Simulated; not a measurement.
Question: Coulomb parameter of the 6d shell of the bohrium ion Bh2+ in the model configuration [Rn] 5f14 6d2.5 7s1 7p1.5, as a second difference U = [E(n + 0.5) + E(n - 0.5) - 2 E(n)] / (0.5)^2 with all orbitals relaxed. "Bare": the charge of the atom changes with n. "Screened": the 7p shell takes up the change at fixed total charge, which measures U(6d,6d) + U(7p,7p) - 2 U(6d,7p). Method: scalar-relativistic Kohn-Sham, PBEsol, spin-unpolarised, spherical densities, finite nucleus; Fermi nuclear charge, rms radius 5.97 fm (estimated from 0.836 A^(1/3) + 0.57 fm); computed with a radial shooting solver on a logarithmic mesh with Libxc functionals. Estimate both.

Answer: U(bare) = 10.427 eV, U(screened by 7p) = 1.451 eV, against the Slater integral F0(6d,6d) = 13.047 eV with frozen orbitals.

Time and hardware: 5 timed runs behind this took 0.2 to 0.21 s of wall time each (median 0.2 s), on one thread of AMD EPYC 7R43. The hosts were shared with other jobs, which can slow a run.
